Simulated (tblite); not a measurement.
Compound: C3H12N2OSi.
Cartesian coordinates in Å at the GFN2-xTB level; atoms count from 1:
```xyz
19
C3H12N2OSi angstrom
C      2.694    0.936   -0.782
N      1.275    0.679   -0.787
Si     0.559   -0.327    0.413
O      0.952    0.238    1.886
N     -1.141   -0.209    0.168
C     -2.019   -0.530    1.265
C     -1.765   -0.470   -1.103
H      3.031    0.985    0.250
H      2.904    1.891   -1.269
H      3.269    0.154   -1.290
H      0.918    0.635   -1.728
H      1.103   -1.685    0.536
H      0.777    1.153    2.092
H     -1.507   -0.351    2.204
H     -2.335   -1.581    1.238
H     -2.916    0.095    1.221
H     -2.676    0.130   -1.199
H     -2.043   -1.527   -1.212
H     -1.089   -0.208   -1.911
```

Level: GFN2-xTB in tblite, geometry and Hessian alike; calculated harmonic values, unscaled, isolated species. The method is semi-empirical: single wavenumbers can be off by several per cent or more. Modes of hydrogen on silicon can be 10 to 20 % off. One conformer, not necessarily the lowest.

Harmonic wavenumbers (cm⁻¹): 46.6, 78.2, 129.5, 156.4, 165.8, 187.5, 204.4, 253.0, 270.7, 289.4, 320.3, 337.1, 408.0, 539.2, 670.9, 698.6, 721.3, 807.7, 851.4, 911.5, 1041.3, 1057.3, 1067.0, 1092.9, 1114.1, 1133.0, 1160.4, 1208.6, 1309.7, 1367.1, 1417.8, 1423.0, 1428.2, 1482.5, 1491.5, 1494.0, 1503.6, 1506.2, 1513.3, 2211.2, 2873.2, 2883.1, 2905.0, 2936.4, 2941.6, 2964.3, 3040.6, 3046.1, 3052.2, 3471.1, 3662.8.

A = 3490, B = 1483, C = 1116 MHz; mass 120.072 u (most abundant isotopes); point group C1, symmetry number 1.

Zero-point energy?

½Σν̃ = 34423 cm⁻¹ = 98.42 kcal/mol.

Give the ideal-gas entropy at 273.15 K and 1 bar in the rigid-rotor, harmonic-oscillator model (classical rotation).

Translation 39.85, rotation 28.15, vibration 29.49: S = 97.5 cal/(mol K).

And Cp and H(273.15 K) − H(0)?

Cp = 37.54 cal/(mol K), of which vibrations give 29.59 (their classical limit is 51 R = 101.3); H(273.15 K) − H(0) = 6.50 kcal/mol without the zero-point energy, 4.33 from vibrations.

How do the functions run with temperature in this model?

| T (K) | S (cal/(mol K)) | Cp (cal/(mol K)) | H − H(0) (kcal/mol) | G − H(0) (kcal/mol) | ln q(vib) |
| --- | --- | --- | --- | --- | --- |
| 150 | 78.6 | 26.6 | 2.55 | -9.24 | 3.17 |
| 250 | 94.3 | 35.5 | 5.66 | -17.91 | 6.18 |
| 298.15 | 100.9 | 39.7 | 7.47 | -22.61 | 7.58 |
| 400 | 113.8 | 48.5 | 11.97 | -33.55 | 10.46 |
| 600 | 136.3 | 62.7 | 23.16 | -58.61 | 15.79 |
| 900 | 164.7 | 77.2 | 44.31 | -103.89 | 23.10 |

q(vib) and H(0) count from the zero-point level.

Which modes carry the vibrational entropy at 273.15 K?

46.6 cm⁻¹: 4.78; 78.2 cm⁻¹: 3.76; 129.5 cm⁻¹: 2.79; 156.4 cm⁻¹: 2.43; 165.8 cm⁻¹: 2.32; 187.5 cm⁻¹: 2.09 cal/(mol K); the other 45 give 11.32 together.

Blend soft modes into free rotors: weight 1/[1 + (100 cm⁻¹/ν̃)⁴] for the oscillator and the rest for a rotor with moment μB/(μ + B), μ = h/(8π²ν), B = 10⁻⁴⁴ kg m². What vibrational entropy results?

27.69 cal/(mol K) in place of 29.49, which changes −T·S at 273.15 K by +0.49 kcal/mol.

What must be added to the electronic energy to get the Gibbs energy at 273.15 K and 1 bar?

ZPE + [H(273.15 K) − H(0)] − T·S = 98.42 + 6.50 − 26.63 = 78.29 kcal/mol.

Hindered rotation and anharmonicity are outside this model. Other conformers, if any are populated, would add a mixing term that is left out. The structure is chiral; the term R ln 2 for an equal mix with its mirror image is left out.

Hardware: one thread, Arm Neoverse V2 (aarch64), shared host with 32 logical CPUs at a one-minute load of 28. Cost: 0.56 s of wall time. The figure is for the frequency step alone.
